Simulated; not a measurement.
A set of 12 reactions (group exchange), with CCSD(T)/CBS values in kJ/mol:

```
                                                                       reaction      ΔE
          `F[B]([AlH2])[SiH3]` + `NC(F)OCF` → `NC(F)[B](F)[AlH2]` + `FCO[SiH3]`  -176.9
                `[CH3][SnH2][SiH3]` + `CCOCF` → `CC[O][SnH2][CH3]` + `FC[SiH3]`    -5.1
   `CNB(F)[SiH2]Cl` + `[Br][AlH][Br]` → `[CH3][Al]([Br])[Br]` + `NB(F)[SiH2]Cl`   -81.1
                     `C[NH][In]([Cl])[Cl]` + CH₄ → `C[NH][In]([CH3])[Cl]` + HCl   123.6
                      `C[SiH](F)CCl` + `CN[SiH3]` → `C[SiH](F)N[SiH3]` + `CCCl`  -132.8
                `CC[SiH]([SiH3])Cl` + `C#CCCN` → `N[SiH]([SiH3])Cl` + `C#CCCCC`   -97.8
`C[O][Al]([F])[F]` + `[NH2][Zn][O][SiH3]` → `[F][Al]([F])[Zn][O][SiH3]` + `CON`   302.7
                            `O[SiH](F)I` + `F[SiH3]` → `O[SiH](I)[SiH2]F` + H–F   159.1
                  `C[SiH](N)[TeH]` + `[AlH2][Cl]` → `C[SiH](N)[AlH][Cl]` + H₂Te    76.9
                    `O[BH][GeH3]` + `F[CH2][AlH2]` → `F[CH2][AlH][GeH3]` + `BO`   -43.7
                                `FB(Cl)CCl` + `[ZnH2]` → `F[B]([ZnH])CCl` + HCl   109.9
                          `BC1=CB1` + `C[SiH](N)Cl` → `BC[SiH](N)Cl` + `B1C=C1`    38.6
```

Isolated molecules relaxed with PBE0-D4/def2-TZVP; ΔE leaves out vibrations. CBS: MP2 limit from def2 TZ/QZ plus the TZ coupled-cluster correction, frozen cores. This one scheme is used for every species. Functionals use def2-TZVPP. B3LYP here is the variant with VWN-RPA as its local correlation; programs differ in this. Elements past krypton have def2 core potentials. For Br, Ge, I, In, Sn, Te outer-core shells are correlated without core-valence functions, which leaves a few kJ/mol of doubt a bond. Scalar relativity is left out up to krypton. Each species was taken in one conformer, which may not be the lowest. Close contacts that the SMILES don't draw, and that count in the energies: Al···N 2.15 Å in `NC(F)[B](F)[AlH2]`.

Task: Give the mean, mean absolute and largest difference (level minus CCSD(T)/CBS, kJ/mol) for: PBE-D4, r2SCAN-D4, PBE0-D4, ωB97X-V, ωB97M-V, r2SCAN, PBE0, B3LYP, HF/def2-TZVPP, SCS-MP2/def2-TZVPP, CCSD(T)/def2-TZVPP, MP2/def2-QZVPP, SCS-MP2/def2-QZVPP, CCSD/CBS(def2). (Estimate.)

Result: Computed: 
```tsv
level	mean	mean absolute	largest
PBE-D4	-0.3	13.2	-39.7
r2SCAN-D4	2.8	6.3	13.6
PBE0-D4	0.4	9.5	-27.3
ωB97X-V	1.1	6.3	-19.8
ωB97M-V	0.9	4.2	-17.3
r2SCAN	3.0	6.6	14.1
PBE0	1.1	9.7	-28.9
B3LYP	1.9	7.2	-21.2
HF/def2-TZVPP	5.0	11.2	31.4
SCS-MP2/def2-TZVPP	2.2	4.5	13.2
CCSD(T)/def2-TZVPP	0.7	3.1	-8.2
MP2/def2-QZVPP	2.2	6.7	25.3
SCS-MP2/def2-QZVPP	1.9	5.6	15.7
CCSD/CBS(def2)	0.1	1.4	-5.6
```

The largest T1 diagnostic in the set is 0.016, for `[ZnH2]` (customary mark 0.02).

CCSD(T)/CBS is a level of theory with its own doubt, and the functionals carry their triple-zeta basis error, so these figures describe this set and don't rank the functionals.

Wall-clock times of runs on species here (2 to 16 atoms): PBE-D4/def2-TZVPP single point (47 runs), 0.2 to 16 s each on 2 to 4 threads, plus one NVIDIA H100 GPU for 6 of the runs; CCSD(T)/def2-QZVPP single point (9 runs), 0.75 s to 4.5 min each on 2 to 4 threads, plus one NVIDIA H100 GPU for one of the runs; MP2/def2-QZVPP single point (34 runs), 4.9 to 36 s each on 2 to 4 threads, plus one NVIDIA H100 GPU for 5 of the runs; PBE0-D4/def2-TZVP vibrational analysis (33 runs), 1.2 s to 3.4 min each on 2 to 4 threads, plus one NVIDIA H100 GPU for 3 of the runs. They ran on various AMD EPYC, Arm Neoverse and Intel Xeon processors (where recorded). Some hosts and some GPUs were shared, so the times are rough. The program was a development build.
